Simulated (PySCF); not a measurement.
## Substituent effects on heavy-element NMR

GIAO PBE0/pcJ-1 with dyall-v2z on the heavy atoms, X2C, PBE0-D3(BJ)/def2-SVP geometries, gas phase, PySCF. M is the heaviest atom of each compound, L the lightest kind of atom bonded to it; the spin change is spin–orbit less spin-free X2C; one conformer each, equivalent atoms averaged; a dash stands where the basis or a missing run makes a value unusable.

Known, with spin–orbit coupling:
```json
{"compound": "Au(CO)(CN)", "M": "Au", "σ(M), ppm": "11562", "L": "C", "σ(L), ppm": "-9.9", "spin change at L, ppm": "-18.7", "size of Vzz(M), au": "7.93", "ρ(M) less the first compound's, bohr⁻³": "–"}
```

Problem. Fill in the table for: Au(CO)Me; Au(CO)(OH).

Solution. 
```json
{"compound": "Au(CO)Me", "M": "Au", "σ(M), ppm": "10618", "L": "C", "σ(L), ppm": "-16.6", "spin change at L, ppm": "-34.0", "size of Vzz(M), au": "8.00", "ρ(M) less the first compound's, bohr⁻³": "+14.8"}
{"compound": "Au(CO)(OH)", "M": "Au", "σ(M), ppm": "11223", "L": "C", "σ(L), ppm": "4.3", "spin change at L, ppm": "-6.2", "size of Vzz(M), au": "6.57", "ρ(M) less the first compound's, bohr⁻³": "+3.7"}
```

Run times: 6 timed runs behind this (PBE0/pcJ-1 Au:dyall-v2z NMR shielding; inputs of 5 to 7 atoms) took 36 s to 3.7 min of wall time each (median 96 s), on one thread of various AMD EPYC and Intel Xeon processors. The hosts were shared with other jobs, which can slow a run.
